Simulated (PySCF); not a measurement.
Protons, H atoms and electrons added to or taken from c1ccncc1. All species are isolated molecules in the gas phase. One relaxed conformer stands for each flexible species; it need not be the lowest. Strings in code marks are SMILES.

Level of theory: B3LYP-D3(BJ)/def2-TZVP // PBE0-D4/def2-TZVP (PySCF). B3LYP has the VWN-RPA correlation part, as in Gaussian. Excitations are Tamm–Dancoff values on a coarser integration grid. The basis has no diffuse functions, so Rydberg states are missing or too high.

```csv
species,hole reorganisation energy (four-point) (eV),S1 excitation (TDA) (eV),LUMO (eV),S1 oscillator strength
proton added at C1 (`C1N=C[CH+]CC=1` (not the most basic site)),1.078,2.08,-9.64,…
proton added at C2 (`C1=CN=CC[CH+]1` (not the most basic site)),1.051,2.41,…,0.000
proton added at C3 (`C1C=CC=C[N+]1` (not the most basic site)),1.067,2.32,-9.42,0.002
proton added at N4 (`c1cc[nH+]cc1`),0.372,…,…,0.104
```

Q: Complete the blanks.

A: 
- proton added at C1 (`C1N=C[CH+]CC=1` (not the most basic site)), S1 oscillator strength: 0.002
- proton added at C2 (`C1=CN=CC[CH+]1` (not the most basic site)), LUMO (eV): -9.17
- proton added at N4 (`c1cc[nH+]cc1`), S1 excitation (TDA) (eV): 5.76
- proton added at N4 (`c1cc[nH+]cc1`), LUMO (eV): -7.18
